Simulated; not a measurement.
input.yaml

```yaml
crystal:
  periodic: [false, false, false]
  atoms:
    - { symbol: B, position_ang: [0.0, 0.0, 0.0] }
    - { symbol: H, position_ang: [0.0, 0.0, 1.54] }
    - { symbol: F, position_ang: [1.1431, 0.0, -0.66] }
    - { symbol: Cl, position_ang: [-1.6108, 0.0, -0.93] }
    - { symbol: "N", position_ang: [-0.2369, -1.7396, 0.5833] }
    - { symbol: H, position_ang: [-0.6522, -2.4652, -0.0683] }
    - { symbol: H, position_ang: [0.0425, -2.0107, 1.5692] }
    - { symbol: H, position_ang: [-0.1212, -0.8896, 1.5631] }
basis:
  gaussian: { orbitals: def2-SVP }
hamiltonian:
  xc: pbe
  dispersion: d4
relax:
  f_tol: 0.15
  max_steps: 25
  restrain:
    - { distance: [0, 4], at: 1.55, k: 30.0 }
    - { distance: [7, 1], at: 0.66, k: 30.0 }
    - { distance: [0, 1], at: 2.39, k: 30.0 }
    - { distance: [7, 4], at: 2.26, k: 30.0 }
output:
  orbitals: {}
```

Command:

```bash
$ dft run input.yaml --threads 1 --pin off --max-ram 2048MiB --backend cpu --events-out ev --progress --plain --runs-dir out
```

Hardware: 1 thread of Intel(R) Xeon(R) 6975P-C (Granite Rapids) (shared host).

**Question.** Roughly how long does this run take, and how much memory?

**Answer.** 16 s, with a peak of 0.16 GiB, for 12 ionic steps.
